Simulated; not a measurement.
Species: Cn. Configuration: [Rn] 5f14 6d9 7s2 7p1 (a chosen configuration; the ground configuration is not known). Calculated with a radial shooting solver on a logarithmic mesh with Libxc functionals: Dirac Kohn-Sham, PBE, spin-unpolarised, spherical densities, point nucleus; open shells are shared between the two j in proportion to 2j + 1.

Unscreened Slater integrals over Kohn-Sham orbitals (hartree). Large and small components are both included.

F0(7p3/2,7p3/2): 0.19697
F2(7p3/2,7p3/2): 0.10073
F0(7p3/2,7p1/2): 0.23129
G2(7p3/2,7p1/2): 0.095832
F0(7p3/2,6d5/2): 0.25347
F2(7p3/2,6d5/2): 0.070965
G1(7p3/2,6d5/2): 0.032373
G3(7p3/2,6d5/2): 0.024457
F0(7p3/2,7s1/2): 0.24525
G1(7p3/2,7s1/2): 0.085787
F0(7p1/2,7p1/2): 0.29714
F0(7p1/2,6d5/2): 0.35705
G3(7p1/2,6d5/2): 0.080241
F0(7p1/2,7s1/2): 0.33161
G1(7p1/2,7s1/2): 0.21129
F0(6d5/2,6d5/2): 0.51547
F2(6d5/2,6d5/2): 0.27108
F4(6d5/2,6d5/2): 0.18058
F0(6d5/2,7s1/2): 0.42896
G2(6d5/2,7s1/2): 0.16006
F0(7s1/2,7s1/2): 0.38334

Run time: the calculation behind this took 0.2 s (wall time) on one thread (processor not recorded).
